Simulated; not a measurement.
Species: No+. Configuration: [Rn] 5f13.25 7s1.75 (fractional occupations, a model configuration). All-electron calculation, Dirac Kohn-Sham, PBE, spin-unpolarised, spherical densities, point nucleus; open shells are shared between the two j in proportion to 2j + 1. Program: a radial shooting solver on a logarithmic mesh with Libxc functionals.

Unscreened Slater integrals over Kohn-Sham orbitals (hartree). Large and small components are both included.

integral            value
F0(7s1/2,7s1/2)   0.27623
F0(7s1/2,5f7/2)   0.35045
G3(7s1/2,5f7/2)  0.018447
F0(7s1/2,5f5/2)   0.35141
G3(7s1/2,5f5/2)  0.017106
F0(7s1/2,6p3/2)   0.33602
G1(7s1/2,6p3/2)  0.046348
F0(5f7/2,5f7/2)   0.87552
F2(5f7/2,5f7/2)   0.43034
F4(5f7/2,5f7/2)   0.28024
F6(5f7/2,5f7/2)   0.20561
F0(5f7/2,5f5/2)   0.89027
F2(5f7/2,5f5/2)   0.43822
F4(5f7/2,5f5/2)   0.28566
G2(5f7/2,5f5/2)   0.43738
G4(5f7/2,5f5/2)   0.28522
G6(5f7/2,5f5/2)   0.20939
F0(5f7/2,6p3/2)   0.64661
F2(5f7/2,6p3/2)   0.26714
G2(5f7/2,6p3/2)   0.16130
G4(5f7/2,6p3/2)   0.11996
F0(5f5/2,5f5/2)   0.90570
F2(5f5/2,5f5/2)   0.44692
F4(5f5/2,5f5/2)   0.29174
F0(5f5/2,6p3/2)   0.65204
F2(5f5/2,6p3/2)   0.26365
G2(5f5/2,6p3/2)   0.15228
G4(5f5/2,6p3/2)   0.11433
F0(6p3/2,6p3/2)   0.55849
F2(6p3/2,6p3/2)   0.30393

The calculation behind this needed 0.24 s on one thread (processor not recorded).
